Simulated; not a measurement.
Coupled-cluster diagnostics for Cr(mesitylene)(CO)3 (C₁₂H₁₂CrO₃).

Geometry of the singlet (r2SCAN-D4/def2-SVP):

```xyz
28

C     0.901   -2.860    0.313
C     0.647   -1.388    0.458
C     1.524   -0.443   -0.139
C     1.284    0.952   -0.023
C     2.208    1.941   -0.672
C     0.172    1.399    0.742
C    -0.717    0.472    1.348
C    -1.897    0.956    2.140
C    -0.458   -0.919    1.218
C    -0.241    0.958   -2.312
C    -2.312    0.424   -0.893
C    -0.874   -1.484   -1.833
Cr   -0.543   -0.016   -0.798
O    -0.024    1.588   -3.263
O    -3.437    0.711   -0.924
O    -1.069   -2.433   -2.472
H    -0.037   -3.432    0.344
H     1.409   -3.086   -0.635
H     1.543   -3.214    1.137
H     2.356   -0.796   -0.754
H     1.679    2.867   -0.937
H     2.655    1.527   -1.587
H     3.026    2.201    0.019
H    -0.039    2.469    0.809
H    -2.270    1.915    1.755
H    -2.722    0.230    2.110
H    -1.609    1.101    3.195
H    -1.156   -1.639    1.652
```

Correlated methods freeze 20 core orbitals; core or outer-core shells of Cr are correlated, in sets that lack core-valence functions.

(1) Estimate the CCSD(T) correlation energy, the shares of MP2 and (T), T1 and the reference's ⟨S²⟩ for: charge 0, singlet, own geometry in def2-SVP; and the rough time on 2 threads of AMD EPYC 7R13 on a shared host and a share (18 GiB) of an NVIDIA H100 80GB HBM3.

## Answers

(1) 
```
                          state     basis  correlation (eV)  MP2 share (%)  (T) share (%)     T1  ⟨S²⟩ (pure)  wall time                                          remarks
charge 0, singlet, own geometry  def2-SVP           -77.404           97.3            5.2  0.028  0.00 (0.00)       49 s  flagged by the program, restricted SCF unstable
```
Customary marks for T1 are 0.02 (closed shells), 0.045 (open shells) and about 0.05 (3d metals). T1 exceeds 0.02 in 1 of 1 rows and 0.045 in 0; the higher it lies, the less the single-reference result can be trusted.
